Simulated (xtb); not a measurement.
H$_{2}$ISi, charge +1, singlet, geometry from GFN2-xTB (a state made from the parent by changing its charge); GFN2-xTB with ALPB(water) (xtb).

This input is right and runs as meant.

The xtb input:
```
$ xtb mol.xyz --gfn 2 --chrg 1 --uhf 0 --alpb water --json

# file mol.xyz
4

Si    -1.82000623     0.04632075    -0.02382735
I      0.57599065    -0.01465946     0.00754081
H     -2.49146625     1.33625566    -0.02296859
H     -2.55595083    -1.20779449    -0.04311171
```

It converges to -6.20701 Eh.

Edit:
```diff
-$ xtb mol.xyz --gfn 2 --chrg 1 --uhf 0 --alpb water --json
+$ xtb mol.xyz --gfn 2 --chrg 1 --uhf 0 --alpb water --solvent --json
```

Problem. What happens when this is run?

Solution. An option is misspelt. The program ignores the option; the run is otherwise unchanged.

Edit:
```diff
-$ xtb mol.xyz --gfn 2 --chrg 1 --uhf 0 --alpb water --json
+$ xtb mol.xyz --gfn 3 --chrg 1 --uhf 0 --alpb water --json
```

Problem. What does the program do after this edit?

Solution. --gfn 3 names no method. The program accepts it and gives the same energy as the correct input, -6.20701 Eh, so here the slip does no harm.

Edit:
```diff
-$ xtb mol.xyz --gfn 2 --chrg 1 --uhf 0 --alpb water --json
+$ xtb mol.xyz --gfn 2 --chrg 2 --uhf 0 --alpb water --json
```

Problem. Predict the outcome of the edited job.

Solution. The charge was typed as 2. The run ends without an error, but with the wrong result: -5.65993 Eh against -6.20701 Eh for the correct input (343.3 kcal/mol). Signs: gap 3.43 eV in place of 3.20 eV; gradient norm 0.061 Eh/bohr in place of 0.009 Eh/bohr.

Edit:
```diff
-$ xtb mol.xyz --gfn 2 --chrg 1 --uhf 0 --alpb water --json
+$ xtb mol.xyz --gfn 2 --alpb water --json
+# file .CHRG
+2
+
```

Problem. What happens when this is run?

Solution. A .CHRG file left from another job sets the charge, as no --chrg was typed. The run ends without an error, but with the wrong result: -5.65993 Eh against -6.20701 Eh for the correct input (343.3 kcal/mol). Signs: gap 3.43 eV in place of 3.20 eV; gradient norm 0.061 Eh/bohr in place of 0.009 Eh/bohr.
